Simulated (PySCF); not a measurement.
Species: C8H11P.
Cartesian coordinates in Å at the GFN2-xTB level; atoms count from 1:
```xyz
20
C8H11P angstrom
C     -2.0895    1.3391    0.4868
P     -1.4334    0.4757   -1.0209
C     -2.2572   -1.1558   -0.7201
C      0.2597    0.1348   -0.3971
C      1.0629    1.2309   -0.0902
C      2.3630    1.0570    0.3427
C      2.8910   -0.2190    0.4553
C      2.1117   -1.3130    0.1228
C      0.8072   -1.1392   -0.3067
H     -1.8720    0.7697    1.3894
H     -1.6484    2.3295    0.5674
H     -3.1669    1.4504    0.3760
H     -1.9472   -1.8729   -1.4775
H     -2.0320   -1.5401    0.2740
H     -3.3319   -1.0074   -0.8163
H      0.6596    2.2288   -0.1948
H      2.9693    1.9174    0.5876
H      3.9072   -0.3585    0.7938
H      2.5209   -2.3109    0.1964
H      0.2208   -2.0062   -0.5715
```

NICS = −σ at a ghost point: NICS(0) at the centroid of the ring atoms, NICS(1) 1 Å to either side along the normal of their mean plane, zz for the tensor component along that normal. Level: GIAO PBE0/pcSseg-1 (PySCF, non-relativistic, gas phase) on the GFN2-xTB geometry, one conformer.

Ring bond lengths (Å), with Mayer bond orders in brackets: C4–C5 1.393 (1.40), C5–C6 1.381 (1.47), C6–C7 1.385 (1.42), C7–C8 1.384 (1.44), C8–C9 1.384 (1.45), C9–C4 1.390 (1.40).

Problem. Give the NICS values of each ring in ppm.

Solution. 
```json
{"ring": "C4–C5–C6–C7–C8–C9", "type": "6-membered carbocycle; formal bonds all aromatic", "NICS(0)": "-8.1", "NICS(1), two faces": "-11.1 / -11.2", "NICS(1)zz, two faces": "-28.3 / -27.4", "rms pucker (Å)": "0.01", "centre to ring atoms, mean (Å)": "1.39"}
```

Problem. What can be read from them?

Solution. 
- C4–C5–C6–C7–C8–C9: mean NICS(1)zz -27.9 ppm, shielded. For a flat ring without four-coordinate atoms the NICS criterion counts such a value as aromatic.

Problem. And the bond-length index? HOMA = 1 − mean of α(R − Ropt)² over the ring bonds, with Krygowski's 1993 parameters (CC: Ropt 1.388 Å, α 257.7 Å⁻²).

Solution. 
- C4–C5–C6–C7–C8–C9: HOMA 1.00 = 1 − EN − GEO, with mean bond length 1.386 Å, EN = α(Ropt − mean)² = 0.001 and GEO = α × variance = 0.004. The geometric and the magnetic index point the same way.

Problem. At the first NICS(1) probe listed for ring C4–C5–C6–C7–C8–C9, 1 Å off the ring, how large is the induced field along the normal in 9.4 T applied along it?

Solution. NICSzz × B0 = -28.3 ppm × 9.4 T = -266 μT, against the applied field.

Problem. Give the inner angles of the rings and the Hirshfeld charges of the ring atoms.

Solution. 
- C4–C5–C6–C7–C8–C9: C4 118.7° (-0.050 e), C5 120.8° (-0.053 e), C6 120.0° (-0.048 e), C7 119.6° (-0.051 e), C8 120.4° (-0.049 e), C9 120.4° (-0.055 e); sum 720.0° against 720° for a flat convex ring.

Time: 51 s wall (grids of density and orbitals included). Hardware: one thread of an Arm Neoverse V2, no GPU, on a shared host. This is the whole shielding run at PBE0/pcSseg-1, SCF included.
